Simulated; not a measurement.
Reaction (ligand exchange at the Si–O bond): `O=C[SiH2]O[SiH3]` + NH₃ → `N[SiH2]C=O` + `O[SiH3]`

Program: an electronic-structure code. Geometries: PBE0-D4/def2-TZVP. ΔE: electronic, gas phase. CCSD(T)/CBS adds triple-zeta CCSD(T) − MP2 to the extrapolated MP2 energy (def2 sets, frozen cores). This one scheme is used for every species. One conformer a species, not always the lowest.

| species | CCSD(T)/CBS(def2) energy (Eh) |
| --- | --- |
| `O=C[SiH2]O[SiH3]` | -770.21766 |
| NH₃ | -56.50880 |
| `N[SiH2]C=O` | -460.01140 |
| `O[SiH3]` | -366.69042 |

Work out ΔE.

ΔE = (-460.01140) + (-366.69042) − (-770.21766) − (-56.50880) = 0.02464 Eh = +64.7 kJ/mol.

Largest T1 diagnostic among the species: 0.014.

In def2-TZVPP, CCSD(T) changes the Hartree–Fock value by −3.8 kJ/mol (the triples alone add −0.3 kJ/mol) and MP2 changes it by −4.6 kJ/mol. The D4 term adds +6.4 kJ/mol with B3LYP and +3.8 kJ/mol with PBE0; it sums over pairs of atoms, weighted by their polarisabilities, and B3LYP, whose exchange is more repulsive, gets the larger term.

B3LYP here is the variant with VWN-RPA as its local correlation; programs differ in this.

Wall times of runs on species here (4 to 11 atoms): PBE0-D4/def2-TZVPP single point (4 runs), 0.46 to 3.3 s each; CCSD(T)/def2-TZVPP single point (4 runs), 1.6 s to 3.1 min each. They ran on 2 to 4 threads of AMD EPYC 7R13 or Arm Neoverse V1 (where recorded). Some hosts were shared, and the program was a development build.
